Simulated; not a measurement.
Consider the β-hydride elimination: `CCB[SeH]` → `B[SeH]` + `C=C`.

Gas-phase electronic energies from the program, PBE0-D4/def2-TZVP geometries. CCSD(T)/CBS is the MP2 limit (def2-TZVPP, def2-QZVPP) plus CCSD(T) − MP2 in def2-TZVPP, frozen cores. This one scheme is used for every species. Functionals use def2-TZVPP. For Se outer-core shells are correlated without core-valence functions, which leaves a few kJ/mol of doubt a bond. Scalar relativity is left out up to krypton. Each species was taken in one conformer, which may not be the lowest.

`CCB[SeH]`:

Z-matrix (Å, degrees):
```
C
C 1 1.529
H 1 1.093 2 111.2
H 1 1.093 2 111.5 3 120.0
H 1 1.092 2 111.2 3 -119.6
B 2 1.559 1 114.0 3 64.8
H 2 1.094 1 110.7 3 -63.2
H 2 1.102 1 108.7 3 -178.6
Se 6 1.915 2 125.5 1 -139.0
H 6 1.197 2 121.6 1 42.5
H 9 1.472 6 97.4 2 1.9
```

`B[SeH]`:

Z-matrix (Å, degrees):
```
B
Se 1 1.899
H 1 1.189 2 121.0
H 1 1.191 2 115.7 3 180.0
H 2 1.470 1 97.7 3 0.0
```

`C=C`:

Z-matrix (Å, degrees):
```
C
C 1 1.323
H 1 1.085 2 121.7
H 1 1.085 2 121.7 3 -180.0
H 2 1.085 1 121.7 3 -0.0
H 2 1.085 1 121.7 3 -180.0
```

CCSD(T)/CBS gives +1.50 eV.

Task: Another level gave +1.62 eV. Which?
A. CCSD/def2-TZVPP
B. ωB97X-V/def2-TZVPP
C. ωB97M-V/def2-TZVPP
D. PBE0-D4/def2-TZVPP

Result: B. ωB97X-V 1.62, PBE0-D4 1.71, ωB97M-V 1.55, CCSD/def2-TZVPP 1.47 eV.

Largest T1 diagnostic among the species: 0.013.

In def2-TZVPP, CCSD(T) changes the Hartree–Fock value by +0.27 eV (the triples alone add +0.01 eV) and MP2 changes it by +0.40 eV. The D4 term adds +0.14 eV with B3LYP and +0.08 eV with PBE0; it sums over pairs of atoms, weighted by their polarisabilities, and B3LYP, whose exchange is more repulsive, gets the larger term.

B3LYP here is the variant with VWN-RPA as its local correlation; programs differ in this.

CCSD(T)/CBS has its own doubt, a few kJ/mol and more with outer-core shells, so smaller differences from it don't rank the levels.

Wall-clock times of runs on species here (5 to 11 atoms): PBE0-D4/def2-TZVPP single point (3 runs), 0.5 to 2.9 s each on 2 to 4 threads; wB97M-V/def2-TZVPP single point (3 runs), 2 to 11 s each on 2 to 4 threads; PBE0-D4/def2-TZVP relaxation (3 runs), 2.9 to 18 s each on 2 to 4 threads; CCSD(T)/def2-QZVPP single point (2 runs), 7 s to 3.2 min each on 2 threads, plus one NVIDIA H100 GPU for one of the runs. They ran on AMD EPYC 7R13 or Arm Neoverse V1 (where recorded). Some hosts and some GPUs were shared, and the program was a development build.
